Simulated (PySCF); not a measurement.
CH5GaO2. Atoms are numbered in the order given.

```xyz
9

Ga     0.0025     0.0008     0.0018
C     -1.3708    -1.3965    -0.0568
H     -0.9732    -2.3050    -0.5346
H     -2.2324    -1.0368    -0.6371
H     -1.7050    -1.6590     0.9584
O     -0.2144     1.5268    -0.9069
H      0.5281     2.1367    -0.8045
O      1.5636    -0.0219     0.8942
H      1.7355    -0.8223     1.4053
```
Charge 0, spin multiplicity 1.

The structure is a stationary point at B3LYP-D3(BJ)/def2-SVP. The structure was generated by enumeration; whether it is a known compound was not checked. The values are those of a single conformer.

All values below come from r2SCAN/def2-TZVP in PySCF.

ESP charges are fitted to the potential on shells at 1.4 to 2.0 van der Waals radii. Atomic charges (e):

```json
[
 {"atom": "Ga1", "ESP fit": "0.99", "meta-Löwdin": "0.92", "IAO": "1.07"},
 {"atom": "C2", "ESP fit": "-0.81", "meta-Löwdin": "-0.58", "IAO": "-0.76"},
 {"atom": "H3", "ESP fit": "0.18", "meta-Löwdin": "0.14", "IAO": "0.17"},
 {"atom": "H4", "ESP fit": "0.23", "meta-Löwdin": "0.14", "IAO": "0.17"},
 {"atom": "H5", "ESP fit": "0.18", "meta-Löwdin": "0.14", "IAO": "0.17"},
 {"atom": "O6", "ESP fit": "-0.78", "meta-Löwdin": "-0.72", "IAO": "-0.77"},
 {"atom": "H7", "ESP fit": "0.42", "meta-Löwdin": "0.34", "IAO": "0.36"},
 {"atom": "O8", "ESP fit": "-0.79", "meta-Löwdin": "-0.72", "IAO": "-0.77"},
 {"atom": "H9", "ESP fit": "0.39", "meta-Löwdin": "0.34", "IAO": "0.36"}
]
```
